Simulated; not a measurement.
The numbers below are computed, except where a source is named.
The lawrencium ion Lr2+, 101 electrons, occupied as [Rn] 5f14 7s1.

Code: a radial shooting solver on a logarithmic mesh with Libxc functionals. Model: scalar-relativistic Kohn-Sham, PBEsol, spin-polarised, spherical densities, finite nucleus; open shells are filled with parallel spins first (spin-orbit coupling, left out, can overturn this in heavy ions); Fermi nuclear charge, rms radius 5.95 fm (estimated from 0.836 A^(1/3) + 0.57 fm); hard spherical wall at 12 bohr.

Energy parts (eV):
| part | energy |
|---|---|
| total | -1019958.00 |
| kinetic | 1267682.63 |
| electron-nucleus | -2643635.48 |
| Hartree | 371591.02 |
| exchange-correlation | -15596.18 |

Orbitals (lengths in bohr, moments of r in powers of bohr; <r^-3> diverges for s and p1/2):
| orbital | occ. | eigenvalue (eV) | <1/r> | <r^4> | <r^-3> |
|---|---|---|---|---|---|
| 1s up | 1 | -153716.7 | 152.9 | 1.045e-07 | - |
| 1s down | 1 | -153716.7 | 152.9 | 1.045e-07 | - |
| 2s up | 1 | -30091.23 | 36.13 | 0.00001346 | - |
| 2s down | 1 | -30091.22 | 36.13 | 0.00001346 | - |
| 2p up | 3 | -23843.41 | 27.99 | 0.00001404 | 78080 |
| 2p down | 3 | -23843.40 | 27.99 | 0.00001404 | 78080 |
| 3s up | 1 | -7873.109 | 13.13 | 0.0004738 | - |
| 3s down | 1 | -7873.106 | 13.13 | 0.0004738 | - |
| 3p up | 3 | -6181.493 | 10.89 | 0.0006261 | 19820 |
| 3p down | 3 | -6181.491 | 10.89 | 0.0006261 | 19820 |
| 3d up | 5 | -4963.797 | 9.952 | 0.0004931 | 1955 |
| 3d down | 5 | -4963.795 | 9.952 | 0.0004931 | 1955 |
| 4s up | 1 | -2143.443 | 5.761 | 0.009072 | - |
| 4s down | 1 | -2143.436 | 5.761 | 0.009071 | - |
| 4p up | 3 | -1593.642 | 4.887 | 0.01351 | 5526 |
| 4p down | 3 | -1593.634 | 4.887 | 0.01351 | 5526 |
| 4d up | 5 | -1129.629 | 4.401 | 0.01651 | 507.6 |
| 4d down | 5 | -1129.620 | 4.401 | 0.01651 | 507.6 |
| 4f up | 7 | -669.4053 | 4.060 | 0.01620 | 117.9 |
| 4f down | 7 | -669.3981 | 4.060 | 0.01620 | 117.9 |
| 5s up | 1 | -514.0029 | 2.687 | 0.1429 | - |
| 5s down | 1 | -513.9971 | 2.687 | 0.1429 | - |
| 5p up | 3 | -335.7999 | 2.261 | 0.2481 | 1466 |
| 5p down | 3 | -335.7935 | 2.261 | 0.2481 | 1466 |
| 5d up | 5 | -174.5241 | 1.904 | 0.4695 | 114.0 |
| 5d down | 5 | -174.5109 | 1.904 | 0.4694 | 114.0 |
| 5f up | 7 | -28.3123 | 1.348 | 2.954 | 14.76 |
| 5f down | 7 | -28.2508 | 1.350 | 2.850 | 14.81 |
| 6s up | 1 | -87.3057 | 1.138 | 3.402 | - |
| 6s down | 1 | -87.2458 | 1.138 | 3.379 | - |
| 6p up | 3 | -46.3805 | 0.8628 | 9.655 | 219.1 |
| 6p down | 3 | -46.1727 | 0.8670 | 9.380 | 221.5 |
| 6d up | 0 | -15.8893 | 0.5203 | 77.49 | 6.958 |
| 6d down | 0 | -15.0985 | 0.5320 | 71.30 | 7.419 |
| 6f up | 0 | -4.5843 | 0.2028 | 1781 | 0.1568 |
| 7s up | 1 | -18.6768 | 0.4216 | 139.3 | - |
| 7s down | 0 | -17.5787 | 0.4252 | 136.1 | - |
| 7p up | 0 | -11.8428 | 0.3169 | 428.6 | 28.05 |

The highest occupied level is 7s up at -18.677 eV. Summed over all electrons, <r^2> = 56.74 bohr^2, which gives a Langevin (diamagnetic) susceptibility term of -44.9 x 10^-6 cm^3/mol. The spin density at the nucleus is 596.0 e/bohr^3 (1s 1.8, 2s 0.5, 3s 0.3, 4s -0.2, 5s 0.6, 6s -6.3, 7s 599.3). The electron density at the nucleus is 1.779e+07 e/bohr^3 (large components only).

Run time: the calculation behind this took 0.36 s (wall time) on one thread (processor not recorded).
